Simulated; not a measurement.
Problem. All-electron calculation, non-relativistic Kohn-Sham, LDA (Slater exchange, Perdew-Wang correlation), spin-unpolarised, spherical densities, point nucleus. Program: a radial shooting solver on a logarithmic mesh with Libxc functionals. Response by self-consistent Sternheimer equations with the Hartree and adiabatic LDA kernel. For heavy and open-shell atoms this level of theory can miss by tens of per cent. Estimate the static dipole polarisabilities of I3+ ([Kr] 4d10 5s2 5p2) and Sn ([Kr] 4d10 5s2 5p2) and the C6 coefficients of the three pairs.

Solution. alpha = 10.72 and 63.45 bohr^3; C6 = 60.88 (I3+-I3+), 185.9 (I3+-Sn), 703.0 (Sn-Sn) hartree bohr^6.

Of two timed runs behind this, the shorter needed 0.55 s of wall time and the longer 0.61 s, on one thread (processor not recorded).
